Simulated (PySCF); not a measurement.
PySCF input for (E)-1-bromo-2-fluoroprop-1-ene (C₃H₄BrF), SMILES C/C(F)=C\Br, PBE0/def2-TZVP. Geometry: B3LYP-D3(BJ)/def2-SVP.

```python
import numpy as np
from pyscf import gto, scf, dft, lo
from pyscf.data import radii
from pyscf.prop.polarizability import rks as pol

mol = gto.M(
    atom='''
    C    -1.37438116   -1.68214686    0.00000000
    C     0.09285831   -1.44464189   -0.00000000
    F     0.80858956   -2.58770556   -0.00000000
    C     0.77926366   -0.29767214    0.00000000
    Br   -0.02529970    1.41165224   -0.00000000
    H    -1.65868743   -2.27057339    0.88799291
    H    -1.93012739   -0.73716682   -0.00000000
    H    -1.65868743   -2.27057339   -0.88799291
    H     1.86924068   -0.29339926    0.00000000
    ''',
    basis='def2-TZVP',
    charge=0,
    spin=0,
    symmetry=True,
    max_memory=1600,
    verbose=4,
)
mf = dft.RKS(mol, xc='pbe0').density_fit(auxbasis='def2-universal-jkfit')
mf.grids.level = 3
mf.conv_tol = 1e-10
mf.max_cycle = 100
mf.kernel()
mf.analyze()

# [left out here: the lines that compute and print the populations, bond orders and multipoles]
```

Log of the run:

```
[...]
MO #131 (A" #42), energy= 2.66819557472831 occ= 0
MO #132 (A' #90), energy= 2.73124848827452 occ= 0
MO #133 (A' #91), energy= 2.75884704494223 occ= 0
MO #134 (A' #92), energy= 2.816557927624 occ= 0
MO #135 (A' #93), energy= 2.87665290832634 occ= 0
MO #136 (A" #43), energy= 2.87968699112682 occ= 0
MO #137 (A' #94), energy= 2.93960935387475 occ= 0
MO #138 (A" #44), energy= 2.9510946967673 occ= 0
MO #139 (A' #95), energy= 3.00979587207312 occ= 0
MO #140 (A" #45), energy= 3.02234671351123 occ= 0
MO #141 (A" #46), energy= 3.06379538322228 occ= 0
MO #142 (A" #47), energy= 3.10112445351354 occ= 0
MO #143 (A' #96), energy= 3.12104162961042 occ= 0
MO #144 (A' #97), energy= 3.15156599742103 occ= 0
MO #145 (A" #48), energy= 3.16794910150918 occ= 0
MO #146 (A' #98), energy= 3.19748246085076 occ= 0
MO #147 (A" #49), energy= 3.25505449253919 occ= 0
MO #148 (A" #50), energy= 3.27866023765028 occ= 0
MO #149 (A' #99), energy= 3.2865589876231 occ= 0
MO #150 (A' #100), energy= 3.35514000101724 occ= 0
MO #151 (A" #51), energy= 3.36271756769816 occ= 0
MO #152 (A' #101), energy= 3.42922625320331 occ= 0
MO #153 (A' #102), energy= 3.44994917577452 occ= 0
MO #154 (A' #103), energy= 3.53062540047543 occ= 0
MO #155 (A" #52), energy= 3.53836643399711 occ= 0
MO #156 (A' #104), energy= 3.58729373662927 occ= 0
MO #157 (A" #53), energy= 3.65714980004896 occ= 0
MO #158 (A' #105), energy= 3.69556547258804 occ= 0
MO #159 (A' #106), energy= 3.83010386228655 occ= 0
MO #160 (A" #54), energy= 3.85335634860452 occ= 0
MO #161 (A' #107), energy= 3.90376297283325 occ= 0
MO #162 (A' #108), energy= 3.93579387940206 occ= 0
MO #163 (A" #55), energy= 3.97547564925721 occ= 0
MO #164 (A' #109), energy= 4.00820125157893 occ= 0
MO #165 (A" #56), energy= 4.02006087481925 occ= 0
MO #166 (A' #110), energy= 4.08182167089532 occ= 0
MO #167 (A" #57), energy= 4.1830932223529 occ= 0
MO #168 (A' #111), energy= 4.24656521344917 occ= 0
MO #169 (A' #112), energy= 4.3011216675279 occ= 0
MO #170 (A" #58), energy= 4.32460461876994 occ= 0
MO #171 (A' #113), energy= 4.34184409841426 occ= 0
MO #172 (A' #114), energy= 4.46068902385639 occ= 0
MO #173 (A' #115), energy= 4.48446714904732 occ= 0
MO #174 (A" #59), energy= 4.51320120464616 occ= 0
MO #175 (A' #116), energy= 4.58984003384409 occ= 0
MO #176 (A' #117), energy= 4.67478756361542 occ= 0
MO #177 (A' #118), energy= 4.84948710176782 occ= 0
MO #178 (A' #119), energy= 5.01883161562596 occ= 0
MO #179 (A' #120), energy= 5.34222800948682 occ= 0
MO #180 (A" #60), energy= 6.87723865535027 occ= 0
MO #181 (A' #121), energy= 6.88644795407169 occ= 0
MO #182 (A" #61), energy= 6.98741031953976 occ= 0
MO #183 (A' #122), energy= 7.04274873187172 occ= 0
MO #184 (A" #62), energy= 7.22207611778577 occ= 0
MO #185 (A' #123), energy= 7.36479264014858 occ= 0
MO #186 (A' #124), energy= 7.45762087719018 occ= 0
MO #187 (A' #125), energy= 7.66604581372808 occ= 0
MO #188 (A" #63), energy= 8.36543864137768 occ= 0
MO #189 (A' #126), energy= 8.47497594393305 occ= 0
MO #190 (A" #64), energy= 8.76598724861425 occ= 0
MO #191 (A' #127), energy= 8.92876688619537 occ= 0
MO #192 (A' #128), energy= 9.00021004375828 occ= 0
MO #193 (A' #129), energy= 22.2130075479909 occ= 0
MO #194 (A' #130), energy= 22.4046218556554 occ= 0
MO #195 (A' #131), energy= 22.9340972082635 occ= 0
MO #196 (A' #132), energy= 57.3329682629761 occ= 0
 ** Mulliken pop on meta-lowdin orthogonal AOs  **
 ** Mulliken pop  **
pop of  0 C 1s            1.99990
pop of  0 C 2s            1.02825
pop of  0 C 3s            0.00271
pop of  0 C 4s            0.00135
pop of  0 C 5s            0.00005
pop of  0 C 2px           1.02815
pop of  0 C 2py           1.14738
pop of  0 C 2pz           1.13857
pop of  0 C 3px           0.00427
pop of  0 C 3py           0.00329
pop of  0 C 3pz           0.00202
pop of  0 C 4px           0.00070
pop of  0 C 4py           0.00042
pop of  0 C 4pz           0.00036
pop of  0 C 3dxy          0.00091
pop of  0 C 3dyz          0.00150
pop of  0 C 3dz^2         0.00135
pop of  0 C 3dxz          0.00028
pop of  0 C 3dx2-y2       0.00176
pop of  0 C 4dxy          0.00053
pop of  0 C 4dyz          0.00013
pop of  0 C 4dz^2         0.00010
pop of  0 C 4dxz          0.00012
pop of  0 C 4dx2-y2       0.00009
pop of  0 C 4f-3          0.00011
pop of  0 C 4f-2          0.00009
pop of  0 C 4f-1          0.00113
pop of  0 C 4f+0          0.00002
pop of  0 C 4f+1          0.00022
pop of  0 C 4f+2          0.00004
pop of  0 C 4f+3          0.00075
pop of  1 C 1s            1.99991
pop of  1 C 2s            0.92993
pop of  1 C 3s            0.00612
pop of  1 C 4s            0.00039
pop of  1 C 5s            0.00016
pop of  1 C 2px           0.93153
pop of  1 C 2py           0.80710
pop of  1 C 2pz           0.98323
pop of  1 C 3px           0.00662
pop of  1 C 3py           0.00871
pop of  1 C 3pz           0.00214
pop of  1 C 4px           0.00029
pop of  1 C 4py           0.00074
pop of  1 C 4pz           0.00016
pop of  1 C 3dxy          0.00217
pop of  1 C 3dyz          0.00422
pop of  1 C 3dz^2         0.00174
pop of  1 C 3dxz          0.00102
pop of  1 C 3dx2-y2       0.00294
pop of  1 C 4dxy          0.00073
pop of  1 C 4dyz          0.00002
pop of  1 C 4dz^2         0.00011
pop of  1 C 4dxz          0.00016
pop of  1 C 4dx2-y2       0.00049
pop of  1 C 4f-3          0.00038
pop of  1 C 4f-2          0.00009
pop of  1 C 4f-1          0.00057
pop of  1 C 4f+0          0.00048
pop of  1 C 4f+1          0.00057
pop of  1 C 4f+2          0.00006
pop of  1 C 4f+3          0.00091
pop of  2 F 1s            1.99997
pop of  2 F 2s            1.83387
pop of  2 F 3s            0.00407
pop of  2 F 4s            0.00055
pop of  2 F 5s            0.00001
pop of  2 F 2px           1.84625
pop of  2 F 2py           1.64870
pop of  2 F 2pz           1.91764
pop of  2 F 3px           0.00336
pop of  2 F 3py           0.00219
pop of  2 F 3pz           0.00183
pop of  2 F 4px           0.00024
pop of  2 F 4py           0.00021
pop of  2 F 4pz           0.00031
pop of  2 F 3dxy          0.00279
pop of  2 F 3dyz          0.00105
pop of  2 F 3dz^2         0.00111
pop of  2 F 3dxz          0.00043
pop of  2 F 3dx2-y2       0.00159
pop of  2 F 4dxy          0.00030
pop of  2 F 4dyz          0.00007
pop of  2 F 4dz^2         0.00013
pop of  2 F 4dxz          0.00005
pop of  2 F 4dx2-y2       0.00017
pop of  2 F 4f-3          0.00006
pop of  2 F 4f-2          0.00004
pop of  2 F 4f-1          0.00006
pop of  2 F 4f+0          0.00003
pop of  2 F 4f+1          0.00002
pop of  2 F 4f+2          0.00001
pop of  2 F 4f+3          0.00013
pop of  3 C 1s            1.99991
pop of  3 C 2s            1.03565
pop of  3 C 3s            0.00426
pop of  3 C 4s            0.00142
pop of  3 C 5s            0.00012
pop of  3 C 2px           1.08505
pop of  3 C 2py           0.92395
pop of  3 C 2pz           1.15029
pop of  3 C 3px           0.00389
pop of  3 C 3py           0.00602
pop of  3 C 3pz           0.00307
pop of  3 C 4px           0.00100
pop of  3 C 4py           0.00169
pop of  3 C 4pz           0.00017
pop of  3 C 3dxy          0.00341
pop of  3 C 3dyz          0.00163
pop of  3 C 3dz^2         0.00287
pop of  3 C 3dxz          0.00084
pop of  3 C 3dx2-y2       0.00166
pop of  3 C 4dxy          0.00022
pop of  3 C 4dyz          0.00020
pop of  3 C 4dz^2         0.00014
pop of  3 C 4dxz          0.00005
pop of  3 C 4dx2-y2       0.00053
pop of  3 C 4f-3          0.00021
pop of  3 C 4f-2          0.00003
pop of  3 C 4f-1          0.00060
pop of  3 C 4f+0          0.00056
pop of  3 C 4f+1          0.00064
pop of  3 C 4f+2          0.00005
pop of  3 C 4f+3          0.00125
pop of  4 Br 1s           1.99997
pop of  4 Br 2s           1.99930
pop of  4 Br 3s           1.99782
pop of  4 Br 4s           1.91089
pop of  4 Br 5s           0.00243
pop of  4 Br 6s           0.00181
pop of  4 Br 2px          1.99998
pop of  4 Br 2py          1.99998
pop of  4 Br 2pz          1.99998
pop of  4 Br 3px          1.99979
pop of  4 Br 3py          1.99969
pop of  4 Br 3pz          1.99981
pop of  4 Br 4px          1.83221
pop of  4 Br 4py          1.30285
pop of  4 Br 4pz          1.94802
pop of  4 Br 5px          0.00294
pop of  4 Br 5py          0.00390
pop of  4 Br 5pz          0.00122
pop of  4 Br 6px          0.00019
pop of  4 Br 6py          0.00029
pop of  4 Br 6pz          0.00021
pop of  4 Br 3dxy         1.99993
pop of  4 Br 3dyz         1.99994
pop of  4 Br 3dz^2        1.99995
pop of  4 Br 3dxz         1.99995
pop of  4 Br 3dx2-y2      1.99993
pop of  4 Br 4dxy         0.00290
pop of  4 Br 4dyz         0.00431
pop of  4 Br 4dz^2        0.00183
pop of  4 Br 4dxz         0.00058
pop of  4 Br 4dx2-y2      0.00293
pop of  4 Br 5dxy         0.00028
pop of  4 Br 5dyz         0.00006
pop of  4 Br 5dz^2        0.00002
pop of  4 Br 5dxz         0.00000
pop of  4 Br 5dx2-y2      0.00034
pop of  4 Br 6dxy         0.00001
pop of  4 Br 6dyz         0.00002
pop of  4 Br 6dz^2        0.00001
pop of  4 Br 6dxz         0.00000
pop of  4 Br 6dx2-y2      0.00002
pop of  4 Br 4f-3         0.00023
pop of  4 Br 4f-2         0.00012
pop of  4 Br 4f-1         0.00026
pop of  4 Br 4f+0         0.00016
pop of  4 Br 4f+1         0.00006
pop of  4 Br 4f+2         0.00011
pop of  4 Br 4f+3         0.00042
pop of  5 H 1s            0.85252
pop of  5 H 2s            0.00481
pop of  5 H 3s            0.00244
pop of  5 H 2px           0.00012
pop of  5 H 2py           0.00023
pop of  5 H 2pz           0.00047
pop of  6 H 1s            0.84839
pop of  6 H 2s            0.00440
pop of  6 H 3s            0.00242
pop of  6 H 2px           0.00033
pop of  6 H 2py           0.00058
pop of  6 H 2pz           0.00003
pop of  7 H 1s            0.85252
pop of  7 H 2s            0.00481
pop of  7 H 3s            0.00244
pop of  7 H 2px           0.00012
pop of  7 H 2py           0.00023
pop of  7 H 2pz           0.00047
pop of  8 H 1s            0.83537
pop of  8 H 2s            0.00649
pop of  8 H 3s            0.00305
pop of  8 H 2px           0.00083
pop of  8 H 2py           0.00019
pop of  8 H 2pz           0.00021
 [note: PySCF takes these on meta-Lowdin orbitals]
 ** Mulliken atomic charges  **
charge of    0C =     -0.36658
charge of    1C =      0.30634
charge of    2F =     -0.26724
charge of    3C =     -0.23137
charge of    4Br =     -0.01768
charge of    5H =      0.13941
charge of    6H =      0.14385
charge of    7H =      0.13941
charge of    8H =      0.15386
Dipole moment(X, Y, Z, Debye): -0.88019, -0.45176,  0.00000
Mulliken charges [-0.3506  0.1755 -0.1855 -0.18   -0.0611  0.1437  0.1497  0.1437  0.1646] spin [0. 0. 0. 0. 0. 0. 0. 0. 0.]
lowdin charges [-0.2734 -0.3595  0.1865 -0.4276  0.3127  0.1421  0.1372  0.1421  0.14  ] spin [0. 0. 0. 0. 0. 0. 0. 0. 0.]
meta_lowdin charges [-0.3666  0.3063 -0.2672 -0.2314 -0.0177  0.1394  0.1438  0.1394  0.1539] spin [0. 0. 0. 0. 0. 0. 0. 0. 0.]
IAO charges [-0.4552  0.3117 -0.2758 -0.3027  0.026   0.1693  0.1721  0.1693  0.1853] spin [0. 0. 0. 0. 0. 0. 0. 0. 0.]
bond order C1-C2: Mayer 1.017, Wiberg (Lowdin) 1.293
bond order C1-F3: Mayer -0.009, Wiberg (Lowdin) 0.112
bond order C2-F3: Mayer 1.029, Wiberg (Lowdin) 1.685
bond order C1-C4: Mayer 0.007, Wiberg (Lowdin) 0.207
bond order C2-C4: Mayer 1.870, Wiberg (Lowdin) 2.010
bond order F3-C4: Mayer 0.028, Wiberg (Lowdin) 0.184
bond order C2-Br5: Mayer 0.081, Wiberg (Lowdin) 0.227
bond order C4-Br5: Mayer 1.068, Wiberg (Lowdin) 1.626
bond order C1-H6: Mayer 0.947, Wiberg (Lowdin) 0.879
bond order C1-H7: Mayer 0.954, Wiberg (Lowdin) 0.882
bond order C1-H8: Mayer 0.947, Wiberg (Lowdin) 0.879
bond order C2-H9: Mayer -0.000, Wiberg (Lowdin) 0.123
bond order C4-H9: Mayer 0.932, Wiberg (Lowdin) 0.859
dipole / D [-0.8802 -0.4518  0.    ] traceless quadrupole (Buckingham) / D A [[ 4.163   4.0111 -0.    ]
 [ 4.0111 -2.7149 -0.    ]
 [-0.     -0.     -1.4481]]
ESP charges [-0.5728  0.5169 -0.221  -0.5133 -0.0088  0.1828  0.1674  0.1828  0.2659]
Isotropic polarizability 56.6451187392
Polarizability anisotropy 32.351187951
 [note: both in bohr^3. PySCF takes this anisotropy from the diagonal elements only (xx 53.476, yy 76.705, zz 39.755); it leaves out xy = 4.387, so the rotation-invariant anisotropy is somewhat larger]
```

The run converged.

Cost: very roughly 100 core-seconds.
